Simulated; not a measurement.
Ideal-gas functions of ClF$_{2}$H$_{3}$SSi$_{2}$, SMILES `F[SiH](F)S[SiH2]Cl` at 400 K and 1 bar, from a frequency run at PBE0-D4/def2-TZVP.

Molar mass 164.71 g/mol, point group C1 (symmetry number 1), electronic degeneracy 1, moments of inertia 198.752, 562.955, 633.929 u Å². Harmonic wavenumbers (cm⁻¹, unscaled): 33, 36, 103, 161, 229, 284, 357, 482, 531, 570, 575, 721, 813, 821, 850, 898, 938, 958, 2262, 2278, 2304.

Use S(trans) = R[1.5 ln M + 2.5 ln T − 1.1517]; rotational temperatures θ = 24.2544 K / I; S(rot) = R[ln(√π/σ · √(T³/θAθBθC)) + 1.5]; for each mode x = 1.438777 ν̃/T, S = R[x/(eˣ − 1) − ln(1 − e⁻ˣ)] and H = RT x/(eˣ − 1); 1 cm⁻¹ = 0.0119627 kJ/mol; R = 8.31446 J/(mol·K).

By hand: the entropy, in J/(mol·K).

Translation 178.6. Rotation: θ = 0.122, 0.0431, 0.0383 K, giving 127.3. Vibration, mode by mode: 26.04, 25.32, 16.62, 12.97, 10.16, 8.49, 6.78, 4.71, 4.09, 3.66, 3.61, 2.39, 1.84, 1.80, 1.65, 1.44, 1.28, 1.21, 0.02, 0.02, 0.02, in all 134.1. Electronic 0.0. Sum 440.0 J/(mol·K).

By hand: H − E and G − E in kJ/mol, counted from the electronic energy.

Zero-point energy ½ × 16204 × 0.0119627 = 96.9; thermal vibration 25.0; translation, rotation and pV give 4 RT = 13.3. H − E = 135.2 kJ/mol, and G − E = 135.2 − 400 × 440.0/1000 = -40.8 kJ/mol.

Vibration gives 30 % of the entropy, 68.0 J/(mol·K) of it from the modes under 150 cm⁻¹: soft modes count most, and the harmonic formula is weakest for them. The sum counts one conformer and one mirror image; others add a mixing term.

Wall times of runs on this molecule (9 atoms): PBE0-D4/def2-TZVP relaxation, 2.3 min; PBE0-D4/def2-TZVP vibrational analysis, 2.8 min. They ran on 4 threads (processor not recorded). The program was a development build.
